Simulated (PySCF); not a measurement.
An equivalent PySCF input for At⁻ (astatine, charge -1), [Rn], closed-shell 1S, with scalar relativity by spin-free X2C-1e:

```python
from pyscf import gto, scf, dft, mp, cc
import basis_set_exchange as bse
mol = gto.M(atom="At 0 0 0", charge=-1, spin=0, symmetry="D2h",
            basis=gto.basis.parse(bse.get_basis("aug-cc-pwCVTZ-DK3", elements=["At"], fmt="nwchem")),
            nucmod="G")
mf = dft.UKS(mol, xc="MN15").sfx2c1e()
mf.irrep_nelec = {'Ag': (12, 12), 'B1g': (3, 3), 'B2g': (3, 3), 'B3g': (3, 3), 'Au': (1, 1), 'B1u': (7, 7), 'B2u': (7, 7), 'B3u': (7, 7)}
mf.kernel()
```

It reaches the same state as the run whose output follows, with an energy that differs only through the grid. The run itself started from symmetry-adapted Hartree-Fock orbitals and held the occupation by maximum overlap, on a logarithmic radial grid, so the iterations belong to that start.

```
SCF conv_tol = 1e-09
number electrons alpha = 43  beta = 43
XC functionals = MN15
    H. S. Yu, X. He, S. L. Li, and D. G. Truhlar.,  Chem. Sci. 7, 5032-5051 (2016)
    H. S. Yu, X. He, S. L. Li, and D. G. Truhlar.,  Chem. Sci. 7, 5032-5051 (2016)
cycle= 1 E= -22886.7391364968  delta_E= -0.101  |g|= 0.545  |ddm|= 6.93
cycle= 2 E= -22886.7441516546  delta_E= -0.00502  |g|= 0.365  |ddm|= 0.905
cycle= 3 E= -22886.7500398555  delta_E= -0.00589  |g|= 0.0418  |ddm|= 0.342
cycle= 4 E= -22886.7503069151  delta_E= -0.000267  |g|= 0.00494  |ddm|= 0.0462
cycle= 5 E= -22886.7503185511  delta_E= -1.16e-05  |g|= 0.000838  |ddm|= 0.011
cycle= 6 E= -22886.7503190554  delta_E= -5.04e-07  |g|= 0.000108  |ddm|= 0.00534
cycle= 7 E= -22886.7503190906  delta_E= -3.53e-08  |g|= 8.68e-06  |ddm|= 0.00264
cycle= 8 E= -22886.7503190908  delta_E= -1.46e-10  |g|= 2.72e-07  |ddm|= 0.000173
converged SCF energy = -22886.7503190908  <S^2> = -6.3948846e-14  2S+1 = 1
```

Spin-orbit coupling, which splits the p, d and f shells strongly at this Z, is absent.
